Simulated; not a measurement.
Q: All-electron atom: the fermium ion Fm99+ in 1s1 (the NIST ground configuration). Calculated with a radial shooting solver on a logarithmic mesh with Libxc functionals: scalar-relativistic Kohn-Sham, LDA (Slater exchange, VWN5 correlation), spin-polarised, spherical densities, finite nucleus; open shells are filled with parallel spins first (spin-orbit coupling, left out, can overturn this in heavy ions); Fermi nuclear charge, rms radius 5.89 fm (estimated from 0.836 A^(1/3) + 0.57 fm). Some entries of the table are withheld. Estimate them.

| orbital | occ. | eigenvalue (hartree) | <r> (bohr) |
|---|---|---|---|
| 1s up | 1 | (1) | 0.01189 |
| 2s up | 0 | -1525.412 | (2) |
| 2p up | 0 | -1331.475 | (3) |

A: 
(1) 1s up eigenvalue (hartree): -5888.682
(2) 2s up <r> (bohr): 0.04803
(3) 2p up <r> (bohr): 0.04508

Timing: the calculation behind this took 0.03 s of wall time on one thread (processor not recorded).
